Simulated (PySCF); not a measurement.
Compound: Ga(TeMe2)F3, C₂H₆F₃GaTe.
Cartesian coordinates in Å at the PBE0-D3(BJ)/def2-SVP level; atoms count from 1:
```
atom  x, y, z in Å
Ga1    0.4573    0.8096   -1.7864
Te2    0.7051    0.7933    0.8956
C3     1.0897   -1.3186    0.9100
C4    -1.4342    0.5932    0.9398
H5     0.5518   -1.7354    0.0489
H6     0.7456   -1.7391    1.8625
H7     2.1725   -1.4593    0.7980
H8    -1.6850   -0.2184    0.2451
H9    -1.7666    0.3863    1.9636
H10   -1.8432    1.5408    0.5666
F11    2.0308    0.8990   -2.5522
F12   -0.6437    2.1674   -1.9956
F13   -0.3494   -0.7708   -1.8735
```

Theory: PySCF, PBE0-D3(BJ)/def2-SVP geometry optimisation, gas phase, def2 core potentials past Kr.

(1) Which atoms are bound to Ga1, and at what distances?

(2) List the angles at Ga1.

(3) Describe the arrangement about Ga1 in numbers.

(4) Which atoms are bound to Te2, and at what distances?

(5) List the angles at Te2.

(6) What is the shape at Te2?

(7) What are the other bond lengths?

(8) What are the rotational constants (commonest isotopes, rigid rotor)?

## Answers

(1) 4 atoms: F11 1.752 Å, F12 1.761 Å, F13 1.776 Å, Te2 2.693 Å. The nearest atom not counted as bound is H8, at 3.13 Å.

(2) 
| angle | degrees | distance of the outer atoms (Å) |
| --- | --- | --- |
| F11–Ga1–F12 | 118.1 | 3.01 |
| F11–Ga1–F13 | 115.6 | 2.99 |
| F12–Ga1–F13 | 113.3 | 2.96 |
| Te2–Ga1–F11 | 110.7 | 3.70 |
| Te2–Ga1–F12 | 100.4 | 3.47 |
| Te2–Ga1–F13 | 94.9 | 3.35 |

(3) Angles from 94.9° to 118.1°; τ4 = (360° − α − β)/141° = 0.90 with α and β the two widest (0 for a square, 1 for a tetrahedron). The Ga–F distances aren't all alike: 1.752 to 1.776 Å.

(4) 3 atoms: C3 2.147 Å, C4 2.149 Å, Ga1 2.693 Å. The nearest atom not counted as bound is H5, at 2.67 Å (others tie with it).

(5) 
| angle | degrees | distance of the outer atoms (Å) |
| --- | --- | --- |
| C3–Te2–C4 | 95.0 | 3.17 |
| Ga1–Te2–C3 | 91.7 | 3.49 |
| Ga1–Te2–C4 | 86.0 | 3.33 |

(6) Pyramidal: angles 95.0°, 91.7° and 86.0°, sum 272.6°, 1.29 Å off the plane of its three neighbours.

(7) C3–H5 and 5 like bonds 1.097 Å.

(8) A = 1673, B = 697.6, C = 668.5 MHz: a near-prolate asymmetric top.

Point group: C1 (no symmetry element, even within 0.4 Å). Charge 0, singlet. Whether it is a minimum is left open (no frequencies).

Run time: the PBE0-D3(BJ)/def2-SVP geometry optimisation behind this (13 atoms in its input) took 9.2 min of wall time on one thread of Intel Xeon at 2.5 GHz, with a peak memory of 0.68 GiB. The host was shared with other jobs, which can slow a run.
